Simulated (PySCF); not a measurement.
Method: PBE-D3(BJ)/def2-TZVP // BP86-D3(BJ)/def2-SVP (PySCF). Isolated molecules, 0 K electronic values unless said otherwise. One relaxed conformer stands for a flexible species; it need not be the lowest. 

Reference species: [Mo(NH2)6] (neutral, multiplicity 1).

```json
{
  "coordination_number": "6",
  "HOMO": "-4.91 eV",
  "mean_distance_from_the_central_atom_to_its_bonded_neighbours": "2.002 Å"
}
```

Changed species: [Mo(NH2)4(CH3)2] (2 of 6 NH2 replaced by CH3; the reference has 0 of 6 NH2 replaced by CH3).

Question: What does the change do to the coordination number, HOMO and mean distance from the central atom to its bonded neighbours?

Answer: the coordination number is nearly the same; the HOMO falls by 0.19 eV, to -5.10 eV; the mean distance from the central atom to its bonded neighbours goes up by 0.058 Å, to 2.060 Å.
